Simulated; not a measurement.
The numbers below are computed, except where a source is named.
As I, 33 electrons, occupied as [Ar] 3d10 4s2 4p3.

Code: a radial shooting solver on a logarithmic mesh with Libxc functionals. Model: scalar-relativistic Kohn-Sham, exchange-only r2SCAN, spin-polarised, spherical densities, finite nucleus; open shells are filled with parallel spins first; meta-GGA in the generalised Kohn-Sham scheme; Fermi nuclear charge, rms radius 4.0968 fm.

Energy parts (hartree):
part                   energy
total             -2259.67207
kinetic            2304.65395
electron-nucleus  -5449.93765
Hartree             968.05823
exchange            -82.44661

Orbitals (lengths in bohr, moments of r in powers of bohr):
orbital  occ.  eigenvalue (hartree)   <1/r>     <r^2>
1s up       1             -431.8626   33.46  0.002788
1s down     1             -431.8563   33.46  0.002788
2s up       1             -55.08078   7.387   0.04837
2s down     1             -55.08071   7.387   0.04837
2p up       3             -48.21134   7.222   0.03845
2p down     3             -48.20736   7.221   0.03845
3s up       1              -7.17037   2.389    0.4106
3s down     1              -7.16536   2.388    0.4106
3p up       3              -5.00982   2.231    0.4466
3p down     3              -5.00364   2.231    0.4457
3d up       5              -1.47735   1.902    0.5889
3d down     5              -1.46551   1.911    0.5728
4s up       1              -0.57086  0.6607     4.521
4s down     1              -0.42898  0.6784     4.394
4p up       3              -0.21448  0.5170     7.416
4p down     0              -0.06058  0.5284     7.375

The highest occupied level is 4p up at -5.836 eV. Summed over all electrons, <r^2> = 40.80 bohr^2, which gives a Langevin (diamagnetic) susceptibility term of -32.3 x 10^-6 cm^3/mol.

The run behind this took 0.24 s (wall time) on one thread (processor not recorded).
